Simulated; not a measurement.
All-electron atom: the barium ion Ba50+ in [He] 2s2 2p1 3d1 (not the ground configuration). All-electron calculation, Dirac Kohn-Sham, B86b exchange with PBE correlation, spin-unpolarised, spherical densities, point nucleus; open shells are shared between the two j in proportion to 2j + 1. Program: a radial shooting solver on a logarithmic mesh with Libxc functionals.

Radial electron density D(r) = 4 pi r^2 rho(r):

| r (bohr) | D(r) (e/bohr) |
|---|---|
| 0.0008982 | 2.000 |
| 0.001106 | 2.856 |
| 0.001373 | 4.111 |
| 0.00169 | 5.797 |
| 0.002081 | 8.108 |
| 0.002562 | 11.23 |
| 0.003179 | 15.53 |
| 0.003914 | 20.89 |
| 0.004819 | 27.56 |
| 0.005934 | 35.51 |
| 0.007364 | 44.77 |
| 0.009067 | 53.93 |
| 0.01116 | 62.10 |
| 0.01374 | 67.63 |
| 0.01706 | 68.74 |
| 0.021 | 64.20 |
| 0.02586 | 54.56 |
| 0.03184 | 42.35 |
| 0.03951 | 31.40 |
| 0.04865 | 26.46 |
| 0.0599 | 27.81 |
| 0.07375 | 31.90 |
| 0.09153 | 33.08 |
| 0.1127 | 28.22 |
| 0.1387 | 19.65 |
| 0.1708 | 11.75 |
| 0.212 | 6.423 |
| 0.261 | 3.305 |
| 0.3214 | 1.335 |
| 0.3957 | 0.3535 |
| 0.4911 | 0.04846 |
| 0.6046 | 0.003425 |

D(r) has 2 maxima, at r = 0.0160, 0.0859 bohr, and minima at 0.0510 bohr, inside which lie 2.19 electrons.

Cost: the run behind this took 0.05 s of wall time on one thread (processor not recorded).
